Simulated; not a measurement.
`N[SiH2][SiH2]C=O` + `[AlH3]` → `O=C[SiH2][SiH2][AlH2]` + NH₃  (formal exchange of groups at the Si–N bond)

Isolated molecules relaxed with PBE0-D4/def2-TZVP; ΔE leaves out vibrations. CCSD(T)/CBS adds triple-zeta CCSD(T) − MP2 to the extrapolated MP2 energy (def2 sets, frozen cores). This one scheme is used for every species. Functionals use def2-TZVPP. B3LYP here is the variant with VWN-RPA as its local correlation; programs differ in this. One conformer a species, not always the lowest.

| level | ΔE (kJ/mol) |
| --- | --- |
| r2SCAN-D4 | 10.2 |
| B3LYP-D4 | 20.0 |
| ωB97X-V | 21.7 |
| B2PLYP | 22.7 |
| PBE | -2.2 |
| PBE0 | 4.7 |
| B3LYP | 20.3 |
| MP2/def2-TZVPP | 23.8 |

Problem. What does CCSD(T)/CBS give? (An estimate is asked.)

Solution. The calculation gave: +16.7 kJ/mol. The listed levels differ from it by -6.5, 3.3, 5.0, 6.0, -18.9, -12.0, 3.6, 7.1 kJ/mol.

Largest T1 diagnostic among the species: 0.016.

From PBE to PBE0 (25 % exact exchange), in def2-TZVPP and without D4, ΔE moves by +6.9 kJ/mol. In def2-TZVPP, CCSD(T) changes the Hartree–Fock value by −23.2 kJ/mol (the triples alone add −3.5 kJ/mol) and MP2 changes it by −15.8 kJ/mol.

CCSD(T)/CBS has its own doubt, a few kJ/mol and more with outer-core shells, so smaller differences from it don't rank the levels.

Wall-clock times of runs on species here (4 to 12 atoms): PBE0-D4/def2-TZVPP single point (4 runs), 0.35 to 6 s each; CCSD(T)/def2-TZVPP single point (4 runs), 0.85 s to 4.2 min each. They ran on 2 to 4 threads of AMD EPYC 7R13 or Arm Neoverse V1 (where recorded). Some hosts were shared, and the program was a development build.
